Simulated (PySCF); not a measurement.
Curvature of the energy in the electron number along the noble gases, charge +2

Calculated with PySCF 2.14, in aug-cc-pVTZ-DK, spin-free X2C, aug-cc-pVTZ-DK3, spin-free X2C, aug-cc-pVTZ-PP with ECP60MDF, ECP: one orbital is emptied in steps, and each cell gives the departure of E from the straight line at half an electron, in eV (from a cubic fit). The exact functional gives zero.

```tsv
species	orbital	LDA	PBE	r2SCAN	PBE0	BHandHLYP	LC-wPBE	wB97X	UHF
Ne²⁺	2p beta	-2.88	-2.82	-2.50	-1.98	-1.19	-1.41	-1.34	0.53
Ar²⁺	3p beta	-1.69	-1.63	-1.49	-1.16	-0.74	-0.42	-0.53	0.25
Kr²⁺	4p beta	-1.46	-1.41	-1.29	-1.01	-0.66	-0.28	-0.45	0.19
Xe²⁺	5p beta	-1.24	-1.19	-1.08	-0.85	-0.57	-0.15	-0.34	0.16
Rn²⁺	6p beta	-1.16	-1.12	-1.00	-0.81	-0.54	-0.11	-0.30	0.15
```

Task: How does the mean departure depend on the functional?

Result: LDA -1.69 eV; PBE -1.63 eV; r2SCAN -1.47 eV; PBE0 -1.16 eV; BHandHLYP -0.74 eV; LC-wPBE -0.47 eV; wB97X -0.59 eV; UHF 0.26 eV. Semilocal functionals are convex (delocalisation error), Hartree-Fock is concave or straight, and exact exchange removes curvature roughly in proportion to its share, so among the functionals the range-separated hybrids usually come closest to zero.

No spin-orbit coupling is included.

Timing: 40 timed runs behind this needed 0.24 to 18 s of wall time each (median 2.7 s), on one thread of various Arm Neoverse and Intel Xeon processors. The hosts were shared with other jobs, which can slow a run.
